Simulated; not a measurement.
**B13P13H30 nanodot (charge 0, multiplicity 1)**

Level of theory: PBE0-D3(BJ)/def2-SVP // PBE-D3(BJ)/def2-SVP.

The HOMO is -6.92 eV. The dipole moment is 9.18 D and the LUMO comes out as -0.85 eV. The HOMO–LUMO gap comes out as 6.07 eV, the vertical ionisation energy (Delta-SCF) is 8.01 eV and the total energy is -129952.73 eV. The cost is about 2.6 core-hours (a rough figure).

```xyz
56

B     -0.5638    -0.5638    -0.5638
P      0.5912     0.5912     0.5912
P     -1.6703    -1.6703     0.6227
P     -1.6703     0.6227    -1.6703
B     -0.5757     1.7220     1.7220
P      0.6226    -1.6704    -1.6704
B      1.7219    -0.5758     1.7220
B      1.7219     1.7220    -0.5758
B     -2.8531    -0.5780     1.7490
B     -2.8531     1.7490    -0.5780
P     -1.6505     0.5315     2.8454
P     -1.6505     2.8454     0.5315
B     -0.5781    -2.8532     1.7489
B     -0.5780     1.7489    -2.8532
P      0.5315    -1.6506     2.8454
P      0.5315     2.8454    -1.6506
B      1.7489    -2.8532    -0.5780
B      1.7489    -0.5780    -2.8532
P      2.8452    -1.6506     0.5315
P      2.8452     0.5315    -1.6506
P     -3.8881     0.5811     0.5811
B     -0.5874    -0.5874     4.0497
B     -0.5874     4.0497    -0.5874
P      0.5812    -3.8884     0.5813
P      0.5812     0.5813    -3.8884
B      4.0495    -0.5874    -0.5874
H     -2.4984    -2.4981    -0.2099
H     -2.4984    -0.2099    -2.4981
H      0.1506     2.4169     2.4169
H     -0.2098    -2.4984    -2.4984
H      2.4170     0.1504     2.4169
H      2.4170     2.4169     0.1504
H     -3.5699    -1.2965     2.4265
H     -3.5699     2.4265    -1.2965
H     -2.5214     1.3491     3.6363
H     -2.5214     3.6363     1.3490
H     -1.2969    -3.5698     2.4264
H     -1.2969     2.4264    -3.5698
H      1.3491    -2.5215     3.6362
H      1.3491     3.6362    -2.5215
H      2.4265    -3.5699    -1.2966
H      2.4265    -1.2966    -3.5699
H      3.6361    -2.5215     1.3490
H      3.6361     1.3490    -2.5215
H     -4.8358    -0.1784    -0.1784
H     -4.7877     1.3667     1.3667
H      0.1387     0.1386     4.7162
H     -1.3313    -1.3311     4.6763
H      0.1387     4.7162     0.1386
H     -1.3313     4.6763    -1.3311
H     -0.1781    -4.8364    -0.1780
H      1.3670    -4.7876     1.3670
H     -0.1781    -0.1781    -4.8364
H      1.3670     1.3670    -4.7876
H      4.7161     0.1386     0.1386
H      4.6761    -1.3313    -1.3312
```
